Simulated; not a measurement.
F2+, 7 electrons, occupied as [He] 2s1.5 2p3 3s0.5 (fractional occupations, a model configuration). All-electron calculation, Dirac Kohn-Sham, PBE, spin-unpolarised, spherical densities, point nucleus; open shells fill j = l - 1/2 first. Program: a radial shooting solver on a logarithmic mesh with Libxc functionals.

Normalised radial functions P(r) = r R(r) (large component), r in bohr:

r           2s1/2   2p1/2
0.006275   0.0808  0.0011
0.007914   0.1004  0.0016
0.01006    0.1250  0.0026
0.01269    0.1538  0.0041
0.016      0.1881  0.0064
0.02034    0.2295  0.0100
0.02565    0.2752  0.0155
0.03261    0.3272  0.0242
0.04113    0.3799  0.0370
0.05228    0.4324  0.0568
0.06593    0.4745  0.0850
0.08315    0.4982  0.1256
0.1057     0.4901  0.1845
0.1333     0.4356  0.2620
0.1695     0.3155  0.3666
0.2137     0.1288  0.4913
0.2717    -0.1342  0.6393
0.3426    -0.4335  0.7879
0.4321    -0.7336  0.9216
0.5493    -0.9806  1.0142
0.6927    -1.0936  1.0280
0.8806    -1.0430  0.9446
1.111     -0.8492  0.7770
1.412     -0.5720  0.5519
1.78      -0.3188  0.3372
2.245     -0.1400  0.1694
2.854     -0.0439  0.0644
3.6       -0.0099  0.0184
4.576     -0.0013  0.0033
5.771     -0.0001  0.0004
7.337     0.0000  0.0000
9.252     0.0000  0.0000

2s1/2: eigenvalue -73.757 eV, 1 radial node at r = 0.242 bohr, <r> = 0.901 bohr, 90 % of the charge inside 1.41 bohr. 2p1/2: eigenvalue -54.987 eV, 0 radial nodes, <r> = 0.868 bohr, 90 % of the charge inside 1.45 bohr.

Run time: the calculation behind this took 0.05 s on one thread (processor not recorded).
